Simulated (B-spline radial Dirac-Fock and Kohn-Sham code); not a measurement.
## Elastic scattering of 100 keV electrons by neutral seaborgium

Method: relativistic (Dirac) partial waves in the static field of the Dirac-Fock atom with Furness-McCarthy exchange, without polarisation or absorption potentials. Computed with a radial finite-basis atomic code.

```
θ (°)  dσ/dΩ (a₀²/sr)  Sherman function
    0             926             0.000
    1             222             0.000
    2            52.0             0.000
    3            17.2             0.000
    5            3.61             0.000
    7            1.25             0.000
   10           0.394             0.000
   15           0.106            -0.003
   20          0.0401            -0.004
   25          0.0181             0.003
   30         0.00935             0.019
   40         0.00331             0.081
   50         0.00156             0.138
   60        0.000922             0.123
   70        0.000642             0.017
   80        0.000497            -0.148
   90        0.000410            -0.326
  100        0.000354            -0.481
  110        0.000316            -0.590
  120        0.000290            -0.641
  130        0.000272            -0.632
  140        0.000260            -0.570
  150        0.000252            -0.464
  160        0.000247            -0.326
  170        0.000244            -0.168
  180        0.000244             0.000
```

The total elastic cross section is 1.11 a₀², the first transport cross section 0.00859 a₀² and the second, weighted with (3/2) sin²θ, 0.0172 a₀². The mean deflection is ⟨1 − cos θ⟩ = 0.00775, and 0.17 % of the collisions scatter beyond 90°.
